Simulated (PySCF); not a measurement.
PySCF 2.14 output of an unrestricted B97-3 calculation on a single atom or ion in ANO-RCC-VTZP (9s8p6d4f2g1h, 120 functions), with scalar relativity by spin-free X2C-1e:

```
SCF conv_tol = 1e-09
number electrons alpha = 47  beta = 43
    T. W. Keal and D. J. Tozer.,  J. Chem. Phys. 123, 121103 (2005)
cycle= 1 E= -27985.2035341593  delta_E= -0.00941  |g|= 0.0323  |ddm|= 0.0705
cycle= 2 E= -27985.2036648471  delta_E= -0.000131  |g|= 0.0153  |ddm|= 0.0211
cycle= 3 E= -27985.2037020157  delta_E= -3.72e-05  |g|= 0.00972  |ddm|= 0.00941
cycle= 4 E= -27985.2037172387  delta_E= -1.52e-05  |g|= 0.00052  |ddm|= 0.00342
cycle= 5 E= -27985.2037173134  delta_E= -7.47e-08  |g|= 5.36e-05  |ddm|= 0.000326
cycle= 6 E= -27985.2037173143  delta_E= -9.09e-10  |g|= 4.66e-06  |ddm|= 3.64e-05
converged SCF energy = -27985.2037173143  <S^2> = 6.0025614  2S+1 = 5.0010245
```

The run itself started from symmetry-adapted Hartree-Fock orbitals and held the occupation by maximum overlap, on a logarithmic radial grid, so the iterations belong to that start.

Question: Which element, charge and spin multiplicity is this?

Answer: U²⁺ (uranium, charge +2), multiplicity 5; the state was [Rn] 5f4, one real determinant.

⟨L²⟩ = 34.01 against 42 for a pure I term, so this real determinant mixes terms. Spin-orbit coupling, absent here, splits the open shell strongly.
